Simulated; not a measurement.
Reactions of ClFH₂N₂W, SMILES `[NH]=[W](=[NH])([F])[Cl]`.

Gas-phase electronic energies from the program, PBE0-D4/def2-TZVP geometries. CBS: MP2 limit from def2 TZ/QZ plus the TZ coupled-cluster correction, frozen cores. This one scheme is used for every species. Elements past krypton have def2 core potentials. For W outer-core shells are correlated without core-valence functions, which leaves a few kJ/mol of doubt a bond. One conformer a species, not always the lowest.

Order these by ΔE at CCSD(T)/CBS, lowest first. (Estimate.)
A. `[NH]=[W](=[NH])([F])[Cl]` + `CO[SiH2]S[SiH3]` → `C[O][W](=[NH])(=[NH])[Cl]` + `F[SiH2]S[SiH3]`
B. `[NH]=[W](=[NH])([F])[Cl]` + `C[S][Al]([CH3])[F]` → `[NH]=[W](=[NH])([F])[F]` + `C[S][Al]([CH3])[Cl]`
C. `[NH]=[W](=[NH])([F])[Cl]` + H₂O → `[NH]=[W](=[NH])([OH])[F]` + HCl
D. `[NH]=[W](=[NH])([F])[Cl]` + HCl → `[NH]=[W](=[NH])([Cl])[Cl]` + H–F
E. `[NH]=[W](=[NH])([F])[Cl]` + propane → `[CH3][W](=[NH])(=[NH])[Cl]` + `CCF`
F. `[NH]=[W](=[NH])([F])[Cl]` + `COC=C(O)O` → `[NH]=[W](=[NH])([OH])[F]` + `CO/C=C(\O)Cl`
G. `[NH]=[W](=[NH])([F])[Cl]` + H–F → `[NH]=[W](=[NH])([F])[F]` + HCl

A (-24.8 kJ/mol), D (-16.2 kJ/mol), G (+15.4 kJ/mol), B (+28.6 kJ/mol), C (+37.4 kJ/mol), F (+55.9 kJ/mol), E (+153.0 kJ/mol).

Largest T1 diagnostic: 0.020, for `[NH]=[W](=[NH])([OH])[F]`.

Wall-clock times of runs on species here (2 to 13 atoms): PBE0-D4/def2-TZVP relaxation (17 runs), 0.65 s to 2 min each on 2 to 4 threads, plus one NVIDIA H100 GPU for one of the runs; PBE0-D4/def2-TZVP vibrational analysis (14 runs), 0.8 s to 8.5 min each on 2 to 4 threads. They ran on various AMD EPYC and Arm Neoverse processors (where recorded). Some hosts and some GPUs were shared with other jobs. The program was a development build.
